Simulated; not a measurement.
Two members of one family (InH3 adduct), computed with an electronic-structure code in the gas phase; def2 core potentials for In, no spin–orbit coupling. The two geometries come from different levels. Binding counts from free atoms in the multiplicity of their measured ground term, without zero-point energy. The structures are stationary points that may keep the symmetry of their start.

First: In(CNMe)H3 (singlet, charge 0, r2SCAN-D4/def2-SVP geometry).

```xyz
10

In   -0.655   -1.020   -2.342
C    -0.059   -0.094   -0.211
N     0.231    0.360    0.826
C     0.581    0.907    2.079
H     0.661    0.102    2.824
H    -0.189    1.622    2.399
H     1.548    1.424    2.000
H    -0.669    0.479   -3.220
H    -2.172   -1.712   -1.850
H     0.723   -2.068   -2.505
```

| level | HOMO (eV) | LUMO (eV) | gap (eV) | binding per atom (eV) |
| --- | --- | --- | --- | --- |
| LDA (SPW92)/def2-TZVP | -6.08 | -1.97 | 4.11 | 3.89 |
| PBE-D4/def2-SVP | -5.90 | -1.69 | 4.21 | 3.47 |
| PBE-D4/def2-TZVP | -5.99 | -1.79 | 4.21 | 3.45 |
| r2SCAN-D4/def2-TZVP | -6.28 | -1.57 | 4.71 | 3.38 |
| PBE0-D4/def2-SVP | -7.08 | -0.65 | 6.42 | 3.40 |

Second: In(NCMe)H3 (singlet, charge 0, PBE-D4/def2-SVP geometry).

```csv
atom,x (Å),y (Å),z (Å)
In1,-2.106,-1.674,0.069
N2,-0.202,-0.154,0.014
C3,0.712,0.569,-0.019
C4,1.850,1.470,-0.062
H5,1.819,2.166,0.799
H6,1.835,2.060,-0.999
H7,2.795,0.892,-0.019
H8,-1.636,-2.571,-1.360
H9,-3.323,-0.422,-0.073
H10,-1.744,-2.337,1.650
```

Q: Estimate the same table for the second.

A: 
```json
{"level": "LDA (SPW92)/def2-TZVP", "HOMO (eV)": "-6.05", "LUMO (eV)": "-1.76", "gap (eV)": "4.29", "binding per atom (eV)": "3.97"}
{"level": "PBE-D4/def2-SVP", "HOMO (eV)": "-5.90", "LUMO (eV)": "-1.45", "gap (eV)": "4.45", "binding per atom (eV)": "3.56"}
{"level": "PBE-D4/def2-TZVP", "HOMO (eV)": "-5.97", "LUMO (eV)": "-1.56", "gap (eV)": "4.41", "binding per atom (eV)": "3.54"}
{"level": "r2SCAN-D4/def2-TZVP", "HOMO (eV)": "-6.24", "LUMO (eV)": "-1.31", "gap (eV)": "4.93", "binding per atom (eV)": "3.47"}
{"level": "PBE0-D4/def2-SVP", "HOMO (eV)": "-7.06", "LUMO (eV)": "-0.37", "gap (eV)": "6.69", "binding per atom (eV)": "3.49"}
```

Cost: 19 timed runs behind this (inputs of 10 atoms) took 0.7 to 18 s of wall time each (median 2.6 s), on 4 threads of Arm Neoverse V1 or Arm Neoverse V2. Among them: PBE-D4/def2-SVP single point (2 runs), 0.7 to 0.8 s each; PBE0-D4/def2-SVP single point (2 runs), 0.9 to 1 s each; PBE-D4/def2-TZVP single point (3 runs), 1.4 to 4 s each; PBE-D4/def2-SVP relaxation, 6 s; r2SCAN-D4/def2-SVP relaxation, 9.5 s; r2SCAN-D4/def2-TZVP single point (6 runs), 2.8 to 18 s each. Launch command: `dft run in.yaml --threads 4 --pin off --events-out ev --progress --plain --max-ram 3916MiB`. This isn't a like-for-like benchmark. The hosts were shared, and the program was a development build.
